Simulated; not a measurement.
```yaml
crystal:
  periodic: [false, false, false]
  atoms:
    - {symbol: C, position_ang: [-1.125389, 1.347764, 0.012139]}
    - {symbol: As, position_ang: [0.799480, 0.994904, 0.279618]}
    - {symbol: Al, position_ang: [0.626912, -1.403689, 0.759565]}
    - {symbol: S, position_ang: [0.883697, -0.540151, -1.498037]}
    - {symbol: H, position_ang: [-1.715607, 0.436525, -0.082935]}
    - {symbol: H, position_ang: [-1.458690, 1.886064, 0.902365]}
    - {symbol: H, position_ang: [-1.268871, 1.985598, -0.859551]}
    - {symbol: H, position_ang: [1.959360, -2.159914, 1.164098]}
    - {symbol: H, position_ang: [-0.842706, -1.988713, 0.874656]}
    - {symbol: H, position_ang: [2.225015, -0.609590, -1.548919]}
basis:
  gaussian: {orbitals: aug-pcseg-2}
hamiltonian: {xc: {name: HF}}
correlation: {method: mp2, electrons: all}
output: {forces: true}
```

```sh
$ dft run in.yaml --threads 4 --pin off --events-out ev --progress --plain --max-ram 10444MiB
```

It prints (some lines left out):

```
Functional definition: HF
2098 factors; integrals over basis functions are off by at most 1.1e-3 eV
mean field evaluation 1: about -79320.4728 eV, gradient 2.8e1 eV
mean field evaluation 2: about -79320.7307 eV, gradient 2.8e1 eV
mean field evaluation 4: about -79323.3646 eV, gradient 3.4e0 eV
mean field evaluation 8: about -79323.4274 eV, gradient 2.1e-1 eV
mean field -79323.42782236 eV, -2915.0822051213 hartree, gradient 2.6e-6 eV, S^2 0.000000; 0 other end points of the search recorded, 0 dependent functions left out
reference -79323.42782236 eV, -2915.0822051213 hartree; 37, 37 occupied and 306, 306 virtual orbitals, 2098 factors
second order -23.40004636 eV of doubles, -0.00000000 eV of singles
mean field evaluation 16: about -79323.1156 eV, gradient 1.4e0 eV
Total energy: -79346.82786872 eV, -2915.9421409640 hartree
Atom 0 at    -1.125389     1.347764     0.012139 Å, force     0.085387    -0.053165    -0.027084 eV/Å
Atom 1 at     0.799480     0.994904     0.279618 Å, force    -0.231748    -0.125480    -0.058916 eV/Å
Atom 2 at     0.626912    -1.403689     0.759565 Å, force    -0.019080    -0.163891     0.038256 eV/Å
Atom 3 at     0.883697    -0.540151    -1.498037 Å, force     0.156069     0.070810     0.102170 eV/Å
Atom 4 at    -1.715607     0.436525    -0.082935 Å, force     0.112616     0.137436     0.007281 eV/Å
Atom 5 at    -1.458690     1.886064     0.902365 Å, force     0.081473    -0.096011    -0.157033 eV/Å
Atom 6 at    -1.268871     1.985598    -0.859551 Å, force     0.045150    -0.122662     0.161024 eV/Å
Atom 7 at     1.959360    -2.159914     1.164098 Å, force    -0.298474     0.173217    -0.080474 eV/Å
Atom 8 at    -0.842706    -1.988713     0.874656 Å, force     0.330759     0.147477    -0.024810 eV/Å
Atom 9 at     2.225015    -0.609590    -1.548919 Å, force    -0.262152     0.032269     0.039587 eV/Å
Dipole moment:    -0.030044     0.208643    -0.107364 e Å
```

It took 47 s on 4 threads of an Arm Neoverse V2 on a shared host, with 1.8 GiB of host memory at the peak.
